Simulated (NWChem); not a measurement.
```tsv
	SMILES	formula	geometry optimised at
A	[BH]	BH, singlet	PBE0/def2-SVP
B	[F][Ag]	AgF	PBE0/def2-SVP
C	[SH][GaH][SH]	GaH3S2	PBE0/def2-SVP
D	[F][Rb]	RbF	PBE0/def2-SVP
```

Task: Rank by lowest singlet excitation energy, lowest first, as NWChem gives it at B3LYP/def2-SVPD, TDA; def2 core potentials past Kr. Flexible species stand in one conformer each, which need not be the lowest.

Result: A (2.87 eV), B (3.12 eV), D (4.04 eV), C (5.23 eV)
